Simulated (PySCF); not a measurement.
PySCF input (CCSD(T)/cc-pVDZ):

```python
from pyscf import gto, scf, mp, cc as ccmod

mol = gto.M(
    atom='''
    B    -0.81529244    0.05062749    0.12459122
    N     0.70866285   -0.07591415   -0.00727392
    H    -1.43644041   -0.13852978   -0.96916970
    H    -1.31670471    0.94637580   -0.62650059
    H    -1.41064413   -0.19461223    1.10905927
    H     1.02090447   -1.06805327    0.19048835
    H     1.19861233    0.54212873    0.69906683
    H     1.06009472    0.19095240   -0.97498284
    ''',
    basis='cc-pvdz',
    charge=0,
    spin=2,
    verbose=4,
)

mf = scf.UHF(mol)
mf.conv_tol = 1e-10
mf.max_cycle = 100
mf.kernel()
mo, _, stable, _ = mf.stability(return_status=True)
if not stable:
    mf.kernel(mf.make_rdm1(mo, mf.mo_occ))
mp2 = mp.MP2(mf, frozen=2).run()
cc = ccmod.CCSD(mf, frozen=2)
cc.max_cycle = 100
cc.kernel()
et = cc.ccsd_t()
print(f'E(CCSD(T)) = {cc.e_tot + et:.9f}')
```

Output:

```
PySCF version 2.14.0

[INPUT] verbose = 4
[INPUT] num. atoms = 8
[INPUT] num. electrons = 18
[INPUT] charge = 0
[INPUT] spin (= nelec alpha-beta = 2S) = 2
[INPUT] symmetry False subgroup None
[INPUT] Mole.unit = angstrom
[INPUT] Symbol           X                Y                Z      unit          X                Y                Z       unit  Magmom
[INPUT]  1 B     -0.815292440000   0.050627490000   0.124591220000 AA   -1.540679423028   0.095672090474   0.235443283325 Bohr   0.0
[INPUT]  2 N      0.708662850000  -0.075914150000  -0.007273920000 AA    1.339178701154  -0.143456952479  -0.013745716652 Bohr   0.0
[INPUT]  3 H     -1.436440410000  -0.138529780000  -0.969169700000 AA   -2.714478969158  -0.261783344296  -1.831465301227 Bohr   0.0
[INPUT]  4 H     -1.316704710000   0.946375800000  -0.626500590000 AA   -2.488211288825   1.788391072916  -1.183914531978 Bohr   0.0
[INPUT]  5 H     -1.410644130000  -0.194612230000   1.109059270000 AA   -2.665731064925  -0.367763815191   2.095818276210 Bohr   0.0
[INPUT]  6 H      1.020904470000  -1.068053270000   0.190488350000 AA    1.929229847644  -2.018328166746   0.359970811420 Bohr   0.0
[INPUT]  7 H      1.198612330000   0.542128730000   0.699066830000 AA    2.265049033227   1.024474823958   1.321044851468 Bohr   0.0
[INPUT]  8 H      1.060094720000   0.190952400000  -0.974982840000 AA    2.003288686897   0.360847738828  -1.842450543751 Bohr   0.0

nuclear repulsion = 40.8948711257836
number of shells = 28
number of NR pGTOs = 94
number of NR cGTOs = 58
basis = cc-pvdz
ecp = {}

******** <class 'pyscf.scf.uhf.UHF'> ********
method = UHF
initial guess = minao
damping factor = 0
level_shift factor = 0
DIIS = <class 'pyscf.scf.diis.CDIIS'>
diis_start_cycle = 1
diis_space = 8
diis_damp = 0
SCF conv_tol = 1e-10
SCF conv_tol_grad = None
SCF max_cycles = 100
direct_scf = True
direct_scf_tol = 1e-13
number electrons alpha = 10  beta = 8
Set gradient conv threshold to 1e-05
init E= -82.6409105964658
  alpha nocc = 10  HOMO = 0.0910216356608711  LUMO = 0.170303155556653
  beta  nocc = 8  HOMO = -0.414050997117024  LUMO = -0.14708315763754

WARN: HOMO 0.0910216356608711 >= LUMO -0.14708315763754

cycle= 1 E= -82.3539494334416  delta_E= 0.287  |g|= 0.204  |ddm|= 3.25
  alpha nocc = 10  HOMO = -0.106932928913259  LUMO = 0.197704248405681
  beta  nocc = 8  HOMO = -0.532337230573052  LUMO = -0.021393044961326
  HOMO = -0.106932928913  LUMO = -0.0213930449613  gap/eV = 2.32766
cycle= 2 E= -82.3885031480959  delta_E= -0.0346  |g|= 0.0661  |ddm|= 0.425
  alpha nocc = 10  HOMO = -0.0905951124406679  LUMO = 0.220496229855142
  beta  nocc = 8  HOMO = -0.519999869991077  LUMO = 0.0167100567365406
  HOMO = -0.0905951124407  LUMO = 0.0167100567365  gap/eV = 2.91992
cycle= 3 E= -82.3918297816125  delta_E= -0.00333  |g|= 0.0309  |ddm|= 0.219
  alpha nocc = 10  HOMO = -0.0937117173399837  LUMO = 0.219815741644774
  beta  nocc = 8  HOMO = -0.526409908903516  LUMO = 0.0167811099580173
  HOMO = -0.09371171734  LUMO = 0.016781109958  gap/eV = 3.00666
cycle= 4 E= -82.3925355896643  delta_E= -0.000706  |g|= 0.00808  |ddm|= 0.0814
  alpha nocc = 10  HOMO = -0.0937934633985105  LUMO = 0.218561695404055
  beta  nocc = 8  HOMO = -0.529101234904894  LUMO = 0.014359077538824
  HOMO = -0.0937934633985  LUMO = 0.0143590775388  gap/eV = 2.94298
cycle= 5 E= -82.3926618437607  delta_E= -0.000126  |g|= 0.00381  |ddm|= 0.0735
  alpha nocc = 10  HOMO = -0.0941805854910989  LUMO = 0.218556624566815
  beta  nocc = 8  HOMO = -0.529282994568035  LUMO = 0.0147600564840311
  HOMO = -0.0941805854911  LUMO = 0.014760056484  gap/eV = 2.96443
cycle= 6 E= -82.3927036805254  delta_E= -4.18e-05  |g|= 0.00191  |ddm|= 0.0543
  alpha nocc = 10  HOMO = -0.0943485306990808  LUMO = 0.218455154644709
  beta  nocc = 8  HOMO = -0.529737675107234  LUMO = 0.0145047989541767
  HOMO = -0.0943485306991  LUMO = 0.0145047989542  gap/eV = 2.96205
cycle= 7 E= -82.3927183728932  delta_E= -1.47e-05  |g|= 0.000922  |ddm|= 0.0387
  alpha nocc = 10  HOMO = -0.0944293841466606  LUMO = 0.218423621804406
  beta  nocc = 8  HOMO = -0.529666733726147  LUMO = 0.0144479513291325
  HOMO = -0.0944293841467  LUMO = 0.0144479513291  gap/eV = 2.96270
cycle= 8 E= -82.3927232382878  delta_E= -4.87e-06  |g|= 0.000597  |ddm|= 0.0214
  alpha nocc = 10  HOMO = -0.0944654361479542  LUMO = 0.218395595160796
  beta  nocc = 8  HOMO = -0.529646507270299  LUMO = 0.0144364511695487
  HOMO = -0.094465436148  LUMO = 0.0144364511695  gap/eV = 2.96337
cycle= 9 E= -82.3927261751314  delta_E= -2.94e-06  |g|= 0.000382  |ddm|= 0.0192
  alpha nocc = 10  HOMO = -0.0944608632679489  LUMO = 0.218401610777534
  beta  nocc = 8  HOMO = -0.529565159407953  LUMO = 0.0144998342487237
  HOMO = -0.0944608632679  LUMO = 0.0144998342487  gap/eV = 2.96497
cycle= 10 E= -82.3927278346031  delta_E= -1.66e-06  |g|= 0.000206  |ddm|= 0.0183
  alpha nocc = 10  HOMO = -0.094458479177812  LUMO = 0.218404000678577
  beta  nocc = 8  HOMO = -0.529550276106136  LUMO = 0.0145277866745084
  HOMO = -0.0944584791778  LUMO = 0.0145277866745  gap/eV = 2.96567
cycle= 11 E= -82.3927282998171  delta_E= -4.65e-07  |g|= 8.71e-05  |ddm|= 0.0121
  alpha nocc = 10  HOMO = -0.0944561592765067  LUMO = 0.218405639807917
  beta  nocc = 8  HOMO = -0.529543809949218  LUMO = 0.0145327087748193
  HOMO = -0.0944561592765  LUMO = 0.0145327087748  gap/eV = 2.96574
cycle= 12 E= -82.3927283468378  delta_E= -4.7e-08  |g|= 4.14e-05  |ddm|= 0.00313
  alpha nocc = 10  HOMO = -0.0944564123458234  LUMO = 0.218406658960793
  beta  nocc = 8  HOMO = -0.529541026906109  LUMO = 0.0145356547745896
  HOMO = -0.0944564123458  LUMO = 0.0145356547746  gap/eV = 2.96583
cycle= 13 E= -82.3927283566917  delta_E= -9.85e-09  |g|= 1.63e-05  |ddm|= 0.00198
  alpha nocc = 10  HOMO = -0.094458435326735  LUMO = 0.218404718068161
  beta  nocc = 8  HOMO = -0.529544186510914  LUMO = 0.0145330384361335
  HOMO = -0.0944584353267  LUMO = 0.0145330384361  gap/eV = 2.96581
cycle= 14 E= -82.392728357201  delta_E= -5.09e-10  |g|= 6.33e-06  |ddm|= 0.000255
  alpha nocc = 10  HOMO = -0.0944577275242895  LUMO = 0.21840402339636
  beta  nocc = 8  HOMO = -0.529545027180551  LUMO = 0.0145315609167649
  HOMO = -0.0944577275243  LUMO = 0.0145315609168  gap/eV = 2.96575
cycle= 15 E= -82.3927283572796  delta_E= -7.86e-11  |g|= 2.13e-06  |ddm|= 8.23e-05
  alpha nocc = 10  HOMO = -0.0944579866757116  LUMO = 0.218404110338159
  beta  nocc = 8  HOMO = -0.529544744499844  LUMO = 0.0145319223700664
  HOMO = -0.0944579866757  LUMO = 0.0145319223701  gap/eV = 2.96577
Extra cycle  E= -82.3927283572872  delta_E= -7.56e-12  |g|= 1.33e-06  |ddm|= 1.39e-05
converged SCF energy = -82.3927283572872  <S^2> = 2.0097347  2S+1 = 3.0064828
uhf_internal: lowest eigs of H = [0.08401199 0.11140675 0.20062309]
<class 'pyscf.scf.uhf.UHF'> wavefunction is stable in the internal stability analysis

******** <class 'pyscf.mp.ump2.UMP2'> ********
nocc = (np.int64(8), np.int64(6)), nmo = (56, 56)
frozen orbitals 2
E(UMP2) = -82.6936672418863  E_corr = -0.300938884599125
E(SCS-UMP2) = -82.692818832213  E_corr = -0.300090474925783
E_corr(same-spin) = -0.0704263691459618
E_corr(oppo-spin) = -0.230512515453163

******** <class 'pyscf.cc.uccsd.UCCSD'> ********
CC2 = 0
CCSD nocc = (np.int64(8), np.int64(6)), nmo = (56, 56)
frozen orbitals 2
max_cycle = 100
direct = 0
conv_tol = 1e-07
conv_tol_normt = 1e-06
diis_space = 6
diis_start_cycle = 0
diis_start_energy_diff = 1e+09
Init t2, MP2 energy = -0.300938895943534
Init E_corr(UCCSD) = -0.300938895945539
cycle = 1  E_corr(UCCSD) = -0.322281879913836  dE = -0.021342984  norm(t1,t2) = 0.064797
cycle = 2  E_corr(UCCSD) = -0.33014525772355  dE = -0.00786337781  norm(t1,t2) = 0.0223112
cycle = 3  E_corr(UCCSD) = -0.333338843116437  dE = -0.00319358539  norm(t1,t2) = 0.0115407
cycle = 4  E_corr(UCCSD) = -0.333660725724966  dE = -0.000321882609  norm(t1,t2) = 0.0037164
cycle = 5  E_corr(UCCSD) = -0.333487143328259  dE = 0.000173582397  norm(t1,t2) = 0.00209175
cycle = 6  E_corr(UCCSD) = -0.333472066598966  dE = 1.50767293e-05  norm(t1,t2) = 0.000777023
cycle = 7  E_corr(UCCSD) = -0.333493866535945  dE = -2.1799937e-05  norm(t1,t2) = 0.000429468
cycle = 8  E_corr(UCCSD) = -0.333491384942364  dE = 2.48159358e-06  norm(t1,t2) = 0.000265911
cycle = 9  E_corr(UCCSD) = -0.333493267251107  dE = -1.88230874e-06  norm(t1,t2) = 0.000142827
cycle = 10  E_corr(UCCSD) = -0.333490225289603  dE = 3.0419615e-06  norm(t1,t2) = 5.4905e-05
cycle = 11  E_corr(UCCSD) = -0.333489437554767  dE = 7.87734836e-07  norm(t1,t2) = 2.37089e-05
cycle = 12  E_corr(UCCSD) = -0.333489302431765  dE = 1.35123002e-07  norm(t1,t2) = 8.17524e-06
cycle = 13  E_corr(UCCSD) = -0.333489311963359  dE = -9.53159451e-09  norm(t1,t2) = 3.66642e-06
cycle = 14  E_corr(UCCSD) = -0.333489290109362  dE = 2.18539972e-08  norm(t1,t2) = 9.71997e-07
UCCSD converged
E(UCCSD) = -82.72621764739654  E_corr = -0.333489290109362
UCCSD(T) correction = -0.00936936919149267
E(CCSD(T)) = -82.735587017
```
